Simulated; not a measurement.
Relaxation of CuS (multiplicity 2; pre-relaxed with PBE0/def2-TZVP). Method: frozen-core CCSD(T)/def2-TZVP, unrestricted.

Input:
```yaml
crystal:
  periodic: [false, false, false]
  atoms:
    - { symbol: Cu, position_ang: [0.02338, 0.043702, -1.041044] }
    - { symbol: S, position_ang: [-0.02338, -0.043702, 1.041044] }
basis:
  gaussian: { orbitals: def2-TZVP }
correlation:
  method: ccsd_t
scf:
  omitted_lower_state_checks: [cluster_reference, increment]
magnetization:
  spin_polarized: true
  initial_magnetization: 1
relax:
  f_tol: 0.004
  max_steps: 150
  escape_saddle: false
```

Output:

```
[...]
cycle  23  -20.15963102 eV  change   -2.4e-6 eV  update   9.4e-7  0.50 s
cycle  24  -20.15963042 eV  change    6.0e-7 eV  update   4.8e-7  0.52 s
perturbative tasks: 0 of 28560
perturbative tasks: 1428 of 28560
perturbative tasks: 2856 of 28560
perturbative tasks: 4284 of 28560
perturbative tasks: 5712 of 28560
perturbative tasks: 7140 of 28560
perturbative tasks: 8568 of 28560
perturbative tasks: 9996 of 28560
perturbative tasks: 11424 of 28560
perturbative tasks: 12852 of 28560
perturbative tasks: 14280 of 28560
perturbative tasks: 15708 of 28560
perturbative tasks: 17136 of 28560
perturbative tasks: 18564 of 28560
perturbative tasks: 19992 of 28560
perturbative tasks: 21420 of 28560
perturbative tasks: 22848 of 28560
perturbative tasks: 24276 of 28560
perturbative tasks: 25704 of 28560
perturbative tasks: 27132 of 28560
perturbative correction -0.63082089 eV, -0.0231822401 hartree
the calculation of the forces begins
relax step   3: F+E_penalty+E_count = -55436.02970126 eV  Δ(F+E_penalty+E_count) = -4.558e-4 eV  max|allowed force component| = 5.370e-3 eV/Å  Δτ_max = 0.0043 Å  (42 SCF iters, accepted)
these checks for a lower state are left out or cut short: starts, cluster_reference, orbital_swaps, neighbouring_geometries, increment
integrals: 0.10 GiB planned
727 factors; integrals over basis functions are off by at most 3.9e-4 eV
mean field: 0.26 GiB planned
mean field evaluation 256: about -55415.2383 eV, gradient 2.4e-2 eV
mean field -55415.23992250 eV, -2036.4725053533 hartree, gradient 2.9e-6 eV, S^2 0.762809; 0 other end points of the search recorded, 0 dependent functions left out
10 core orbitals not correlated
reference -55415.23992250 eV, -2036.4725053533 hartree; 13, 12 occupied and 59, 60 virtual orbitals, 727 factors
densities: 0.66 GiB planned
second order -22.55142052 eV of doubles, -0.00000000 eV of singles
coupled cluster: 0.48 GiB planned
cycle   1  -18.31532590 eV  change     4.2e0 eV  update   2.3e-1  0.54 s
cycle   2  -19.88826268 eV  change    -1.6e0 eV  update   1.6e-1  0.51 s
cycle   3  -20.16077051 eV  change   -2.7e-1 eV  update   4.7e-2  0.51 s
cycle   4  -20.16999266 eV  change   -9.2e-3 eV  update   2.7e-2  0.50 s
cycle   5  -20.14109523 eV  change    2.9e-2 eV  update   1.6e-2  0.51 s
cycle   6  -20.15348987 eV  change   -1.2e-2 eV  update   9.1e-3  0.51 s
cycle   7  -20.16064757 eV  change   -7.2e-3 eV  update   6.7e-3  0.50 s
cycle   8  -20.15525865 eV  change    5.4e-3 eV  update   3.0e-3  0.50 s
cycle   9  -20.15753726 eV  change   -2.3e-3 eV  update   1.3e-3  0.50 s
cycle  10  -20.16030096 eV  change   -2.8e-3 eV  update   5.6e-4  0.51 s
cycle  11  -20.15954102 eV  change    7.6e-4 eV  update   4.4e-4  0.50 s
cycle  12  -20.15852631 eV  change    1.0e-3 eV  update   2.7e-4  0.51 s
cycle  13  -20.15913812 eV  change   -6.1e-4 eV  update   1.9e-4  0.50 s
cycle  14  -20.15896879 eV  change    1.7e-4 eV  update   9.9e-5  0.50 s
cycle  15  -20.15896214 eV  change    6.7e-6 eV  update   6.2e-5  0.51 s
cycle  16  -20.15903176 eV  change   -7.0e-5 eV  update   3.0e-5  0.51 s
cycle  17  -20.15909084 eV  change   -5.9e-5 eV  update   1.4e-5  0.50 s
cycle  18  -20.15906649 eV  change    2.4e-5 eV  update   7.2e-6  0.51 s
cycle  19  -20.15906232 eV  change    4.2e-6 eV  update   5.3e-6  0.52 s
cycle  20  -20.15907076 eV  change   -8.4e-6 eV  update   3.5e-6  0.51 s
cycle  21  -20.15906396 eV  change    6.8e-6 eV  update   2.6e-6  0.52 s
cycle  22  -20.15906680 eV  change   -2.8e-6 eV  update   1.7e-6  0.51 s
cycle  23  -20.15906933 eV  change   -2.5e-6 eV  update   9.6e-7  0.53 s
cycle  24  -20.15906884 eV  change    4.9e-7 eV  update   4.9e-7  0.53 s
perturbative tasks: 0 of 28560
perturbative tasks: 1428 of 28560
perturbative tasks: 2856 of 28560
perturbative tasks: 4284 of 28560
perturbative tasks: 5712 of 28560
perturbative tasks: 7140 of 28560
perturbative tasks: 8568 of 28560
perturbative tasks: 9996 of 28560
perturbative tasks: 11424 of 28560
perturbative tasks: 12852 of 28560
perturbative tasks: 14280 of 28560
perturbative tasks: 15708 of 28560
perturbative tasks: 17136 of 28560
perturbative tasks: 18564 of 28560
perturbative tasks: 19992 of 28560
perturbative tasks: 21420 of 28560
perturbative tasks: 22848 of 28560
perturbative tasks: 24276 of 28560
perturbative tasks: 25704 of 28560
perturbative tasks: 27132 of 28560
perturbative correction -0.63071155 eV, -0.0231782219 hartree
the calculation of the forces begins
relax step   4: F+E_penalty+E_count = -55436.02970288 eV  Δ(F+E_penalty+E_count) = -1.626e-6 eV  max|allowed force component| = 1.175e-4 eV/Å  Δτ_max = 0.0002 Å  (30 SCF iters, accepted)
these checks for a lower state are left out or cut short: cluster_reference, increment
integrals: 0.10 GiB planned
727 factors; integrals over basis functions are off by at most 3.9e-4 eV
mean field: 0.26 GiB planned
mean field evaluation 288: about -55413.4087 eV, gradient 7.1e0 eV
mean field evaluation 320: about -55414.0646 eV, gradient 1.3e0 eV
mean field evaluation 352: about -55414.3839 eV, gradient 3.7e0 eV
mean field evaluation 384: about -55414.4989 eV, gradient 6.8e-5 eV
mean field evaluation 416: about -55414.3867 eV, gradient 1.2e0 eV
mean field evaluation 448: about -55414.0853 eV, gradient 7.1e0 eV
mean field evaluation 480: about -55414.3641 eV, gradient 1.4e-6 eV
mean field -55415.23992250 eV, -2036.4725053533 hartree, gradient 2.9e-6 eV, S^2 0.762809; 22 other end points of the search recorded, 0 dependent functions left out
10 core orbitals not correlated
reference -55415.23992250 eV, -2036.4725053533 hartree; 13, 12 occupied and 59, 60 virtual orbitals, 727 factors
densities: 0.66 GiB planned
second order -22.55142052 eV of doubles, -0.00000000 eV of singles
coupled cluster: 0.48 GiB planned
cycle   1  -18.31532590 eV  change     4.2e0 eV  update   2.3e-1  0.58 s
cycle   2  -19.88826268 eV  change    -1.6e0 eV  update   1.6e-1  0.52 s
cycle   3  -20.16077051 eV  change   -2.7e-1 eV  update   4.7e-2  0.54 s
cycle   4  -20.16999266 eV  change   -9.2e-3 eV  update   2.7e-2  0.55 s
cycle   5  -20.14109523 eV  change    2.9e-2 eV  update   1.6e-2  0.54 s
cycle   6  -20.15348987 eV  change   -1.2e-2 eV  update   9.1e-3  0.54 s
cycle   7  -20.16064757 eV  change   -7.2e-3 eV  update   6.7e-3  0.54 s
cycle   8  -20.15525865 eV  change    5.4e-3 eV  update   3.0e-3  0.54 s
cycle   9  -20.15753727 eV  change   -2.3e-3 eV  update   1.3e-3  0.59 s
cycle  10  -20.16030094 eV  change   -2.8e-3 eV  update   5.6e-4  0.54 s
cycle  11  -20.15954102 eV  change    7.6e-4 eV  update   4.4e-4  0.55 s
cycle  12  -20.15852632 eV  change    1.0e-3 eV  update   2.7e-4  0.53 s
cycle  13  -20.15913811 eV  change   -6.1e-4 eV  update   1.9e-4  0.54 s
cycle  14  -20.15896873 eV  change    1.7e-4 eV  update   9.9e-5  0.53 s
cycle  15  -20.15896218 eV  change    6.5e-6 eV  update   6.2e-5  0.53 s
cycle  16  -20.15903177 eV  change   -7.0e-5 eV  update   3.0e-5  0.52 s
cycle  17  -20.15909082 eV  change   -5.9e-5 eV  update   1.4e-5  0.52 s
cycle  18  -20.15906652 eV  change    2.4e-5 eV  update   7.2e-6  0.52 s
cycle  19  -20.15906227 eV  change    4.3e-6 eV  update   5.3e-6  0.51 s
cycle  20  -20.15907081 eV  change   -8.5e-6 eV  update   3.5e-6  0.52 s
cycle  21  -20.15906399 eV  change    6.8e-6 eV  update   2.6e-6  0.53 s
cycle  22  -20.15906682 eV  change   -2.8e-6 eV  update   1.7e-6  0.54 s
cycle  23  -20.15906930 eV  change   -2.5e-6 eV  update   9.6e-7  0.53 s
cycle  24  -20.15906885 eV  change    4.5e-7 eV  update   4.9e-7  0.53 s
perturbative tasks: 0 of 28560
perturbative tasks: 1428 of 28560
perturbative tasks: 2856 of 28560
perturbative tasks: 4284 of 28560
perturbative tasks: 5712 of 28560
perturbative tasks: 7140 of 28560
perturbative tasks: 8568 of 28560
perturbative tasks: 9996 of 28560
perturbative tasks: 11424 of 28560
perturbative tasks: 12852 of 28560
perturbative tasks: 14280 of 28560
perturbative tasks: 15708 of 28560
perturbative tasks: 17136 of 28560
perturbative tasks: 18564 of 28560
perturbative tasks: 19992 of 28560
perturbative tasks: 21420 of 28560
perturbative tasks: 22848 of 28560
perturbative tasks: 24276 of 28560
perturbative tasks: 25704 of 28560
perturbative tasks: 27132 of 28560
perturbative correction -0.63071154 eV, -0.0231782217 hartree
the calculation of the forces begins
Total energy: -55436.02970290 eV, -2037.2365156909 hartree
Atom 0 at     0.023628     0.044165    -1.052068 Å, force     0.000003     0.000005    -0.000118 eV/Å
Atom 1 at    -0.023628    -0.044165     1.052068 Å, force    -0.000003    -0.000005     0.000118 eV/Å
Dipole moment:     0.022477     0.042015    -1.000849 e Å
Checks for a lower state left out: cluster_reference, increment
```

Vibrations at the relaxed geometry, end of the output:

```
perturbative tasks: 1428 of 28560
perturbative tasks: 2856 of 28560
perturbative tasks: 4284 of 28560
perturbative tasks: 5712 of 28560
perturbative tasks: 7140 of 28560
perturbative tasks: 8568 of 28560
perturbative tasks: 9996 of 28560
perturbative tasks: 11424 of 28560
perturbative tasks: 12852 of 28560
perturbative tasks: 14280 of 28560
perturbative tasks: 15708 of 28560
perturbative tasks: 17136 of 28560
perturbative tasks: 18564 of 28560
perturbative tasks: 19992 of 28560
perturbative tasks: 21420 of 28560
perturbative tasks: 22848 of 28560
perturbative tasks: 24276 of 28560
perturbative tasks: 25704 of 28560
perturbative tasks: 27132 of 28560
perturbative correction -0.63128120 eV, -0.0231991560 hartree
the calculation of the forces begins
Total energy: -55436.02970288 eV, -2037.2365156903 hartree
Atom 0 at     0.023628     0.044165    -1.052068 Å, force     0.000003     0.000005    -0.000117 eV/Å
Atom 1 at    -0.023628    -0.044165     1.052068 Å, force    -0.000003    -0.000005     0.000117 eV/Å
Dipole moment:     0.022477     0.042015    -1.000849 e Å
Vibrations: 373.19 cm⁻¹, zero-point energy 0.023135 eV
Checks for a lower state left out: cluster_reference, increment
```

Outcome: the intended bonds are there; minimum. Frozen core orbitals: 10, fewer than the noble-gas cores hold. No other multiplicity that converged ends lower. <S²> of the reference = 0.76. Bonds are judged by distance (1.2 times the sum of covalent radii, 1.32 for bridging hydrogen, 1.5 where pieces are held stiffly; atoms across a flat four-ring of two O, N, S or halogen bridges, and doubly bridged s-block atoms, are not joined).
